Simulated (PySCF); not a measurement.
Compound: C2H14N2Si5.
SMILES with atom numbers: `[CH3:1][SiH2:2][Si@@:3]([SiH3:4])([SiH2:5][NH2:6])[SiH2:7][C:8]#[N:9]` (hydrogens: H10, H11, H12 on C1; H13, H14 on Si2; H15, H16, H17 on Si4; H18, H19 on Si5; H20, H21 on N6; H22, H23 on Si7)

Method: PBE0-D3(BJ)/def2-SVP geometry optimisation, gas phase (PySCF 2.14.0).

Q: List the bond lengths, angles and torsions at this level.

A: 
```
                     bond  length (bohr)
                   C1–Si2          3.560
                  Si2–Si3          4.428
                  Si3–Si4          4.426
                  Si3–Si5          4.480
                   Si5–N6          3.263
                  Si3–Si7          4.418
                   Si7–C8          3.531
                    C8≡N9          2.194
   C1–H10, C1–H11, C1–H12          2.080
                  Si2–H13          2.830
                  Si2–H14          2.829
Si4–H15, Si4–H16, Si4–H17          2.827
                  Si5–H18          2.824
                  Si5–H19          2.824
           N6–H20, N6–H21          1.919
                  Si7–H22          2.820
                  Si7–H23          2.820
```

Bonds in one row agree within 0.02 bohr and their mean is given. A selection of angles:
```
      angle  degrees
 C1–Si2–Si3    110.8
Si2–Si3–Si4    110.9
Si2–Si3–Si5    118.8
Si2–Si3–Si7    109.2
Si4–Si3–Si5    107.6
Si4–Si3–Si7    104.1
Si5–Si3–Si7    105.1
 Si3–Si5–N6    113.1
 Si3–Si7–C8    103.8
  Si7–C8–N9    173.2
 H20–N6–Si5    119.1
 H21–N6–Si5    118.9
```

Dihedral angles: C1–Si2–Si3–Si4 59° (synclinal); Si2–Si3–Si5–N6 -167° (antiperiplanar); Si2–Si3–Si7–C8 -169° (antiperiplanar).

N6 (silicon-bound nitrogen) has angles 119.1°, 118.9° and 110.7°, sum 348.7°, 0.23 Å off the plane of its three neighbours. Si3 (four-coordinate silicon) is distorted tetrahedral (angles from 104.1° to 118.8°). Of the pairs four or more bonds apart, N9···H21 is among the closest relative to their van der Waals radii: 2.44 Å, 89 % of the sum of Bondi's values. Si7 (SiH2 silicon) is distorted tetrahedral (angles from 103.8° to 115.8°). The 4 Si–Si bonds span 2.338 Å (Si3–Si7, drawn single) to 2.371 Å (Si3–Si5, drawn single), a spread of 0.033 Å. Si2 (SiH2 silicon) is tetrahedral (angles from 108.0° to 110.8°). Si4 (SiH3 silicon) is tetrahedral (angles from 108.6° to 111.0°).

Point group: C1 (no symmetry element, even within 0.4 Å). Stationary, but not proved a minimum. The numbers are those of one conformer (C1–Si2–Si3–Si4 59°, Si2–Si3–Si5–N6 -167°, Si3–Si5–N6–H 76° and -65°, Si2–Si3–Si7–C8 -169°).

On an Intel Xeon 6975P-C with one thread, no GPU, shared host with 192 logical CPUs at a one-minute load of 117, this took 6.2 min and 0.97 GiB of memory at its peak. That covers the optimisation of the geometry.
